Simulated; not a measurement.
All-electron atom: Lu3+ in [Xe] 4f14 (the NIST ground configuration).

Method: Dirac Kohn-Sham, AM05, spin-unpolarised, spherical densities, finite nucleus; Fermi nuclear charge, rms radius 5.37 fm; computed with a radial shooting solver on a logarithmic mesh with Libxc functionals.

Energy parts (hartree):
total: -14569.2062
kinetic: 16231.3904
electron-nucleus: -36168.0644
Hartree: 5660.3467
exchange-correlation: -292.8789

Orbitals (lengths in bohr, moments of r in powers of bohr; <r^-3> diverges for s and p1/2; r(90%) holds 90 % of the orbital's charge):
orbital,occ.,eigenvalue (hartree),<r^-3>,<1/r>,<r^2>,r(90%)
1s1/2,2,-2319.579,-,82.13,0.0005128,0.0351
2s1/2,2,-395.4851,-,19.87,0.007870,0.127
2p1/2,2,-377.6641,-,19.85,0.005645,0.112
2p3/2,4,-336.6511,14130,16.95,0.006854,0.122
3s1/2,2,-90.35561,-,7.284,0.05167,0.312
3p1/2,2,-82.44880,-,7.204,0.04758,0.304
3p3/2,4,-73.70246,3140,6.459,0.05430,0.324
3d3/2,4,-60.23146,539.5,6.351,0.04238,0.296
3d5/2,6,-58.31995,465.3,6.172,0.04424,0.302
4s1/2,2,-18.74583,-,3.054,0.2585,0.688
4p1/2,2,-15.52545,-,2.945,0.2683,0.707
4p3/2,4,-13.52979,715.8,2.683,0.3057,0.754
4d3/2,4,-8.22443,106.2,2.462,0.3404,0.814
4d5/2,6,-7.86009,89.75,2.398,0.3551,0.832
5s1/2,2,-3.21936,-,1.148,1.530,1.68
5p1/2,2,-2.31897,-,1.018,1.908,1.90
5p3/2,4,-2.05658,92.50,0.9305,2.221,2.05
4f5/2,6,-1.36336,14.37,1.851,0.6570,1.22
4f7/2,8,-1.30708,13.67,1.820,0.6862,1.24
5d3/2,0,-0.93086,6.652,0.6393,4.614,3.04
5d5/2,0,-0.90862,5.555,0.6232,4.826,3.11
6s1/2,0,-0.88839,-,0.4473,9.166,4.09

The highest occupied level is 4f7/2 at -35.568 eV. The density falls to 0.001 e/bohr^3 at r = 3.05 bohr. The electron density at the nucleus is 1.108e+06 e/bohr^3. For comparison, the ionisation energy in NIST's Atomic Spectra Database is 45.25 eV (semi-empirical). In exact Kohn-Sham theory the highest level is minus the ionisation energy, but local and semilocal functionals leave it too shallow, through self-interaction and a potential that decays too fast; potentials with the right tail come closer.

Time and hardware: the calculation behind this took 0.14 s (wall time) on one thread (processor not recorded).
